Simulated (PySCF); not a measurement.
Run record: geometry optimisation, `[Cl][GeH]1[CH2]C[CH2]1`.

Method: PBE0-D3(BJ)/def2-SVP geometry optimisation, gas phase (PySCF 2.14.0). Start geometry: GFN2-xTB. The input is one job of a driver script: a line of settings, then coordinates in Å.

Command:
```bash
OMP_NUM_THREADS=1 python probes_run.py task.json out
```

Input:
```
{"job": {"xc": "PBE0", "basis": "def2-SVP", "d3": "d3bj", "grid": 1, "shake": 0.01, "kind": "geom"}, "charge": 0, "multiplicity": 1}
Cl    -0.761920     2.144100    -2.175700
Ge    -0.626330     1.203590    -0.297850
C     -0.940360    -0.780120    -0.230650
C      0.446990    -0.924820     0.528770
C      1.143140     0.377420     0.180960
H     -1.335760     2.118440     0.719080
H     -0.853140    -1.214020    -1.219670
H     -1.760130    -1.206700     0.283950
H      0.225580    -0.971150     1.624170
H      0.969160    -1.820760     0.255890
H      1.751560     0.773870     1.006500
H      1.780890     0.271870    -0.684480
```

Output:
```
step   0  E = -2654.71481385  max force = 0.041727
step   1  E = -2654.71823316  max force = 0.020428
step   2  E = -2654.72094001  max force = 0.005700
step   3  E = -2654.72158327  max force = 0.001796
step   4  E = -2654.72178280  max force = 0.001863
step   5  E = -2654.72195488  max force = 0.001869
step   6  E = -2654.72200580  max force = 0.001152
step   7  E = -2654.72203185  max force = 0.000333
step   8  E = -2654.72203641  max force = 0.000138
optimisation converged
```

Energies in Eh; «max force» is the largest Cartesian gradient component in Eh/bohr.

Question: How much energy does the optimisation release, in kcal/mol?

Answer: E(step 0) − E(last step) = 0.007223 Eh, which is 4.5 kcal/mol.

Question: Give the first gradient maximum in eV/Å.

Answer: With 1 Eh/bohr = 51.422 eV/Å, 2.146 eV/Å.

Summary of the converged run: final energy -2654.72204 Eh after 8 steps; dipole 2.30 D.

Question: Give the final coordinates.

Answer: 0.051 Å rms from the input after alignment:
```
atom  x, y, z in Å
Cl1   -0.8985    1.1034   -2.8273
Ge2   -0.8632    0.7464   -0.6840
C3    -0.5396   -1.1058   -0.1056
C4     0.5504   -0.5436    0.8429
C5     0.8923    0.8262    0.2020
H6    -2.0451    1.5343   -0.0909
H7    -0.1079   -1.6734   -0.9442
H8    -1.3376   -1.7039    0.3548
H9     0.1245   -0.3881    1.8474
H10    1.4204   -1.2095    0.9685
H11    1.1413    1.6456    0.8900
H12    1.6864    0.7445   -0.5560
```

Time: 64 s wall; peak memory 0.51 GiB. Hardware: one thread, Arm Neoverse V1 (aarch64), on a shared host.
Labels such as C1 count atoms from 1, the log's own numbers from 0.
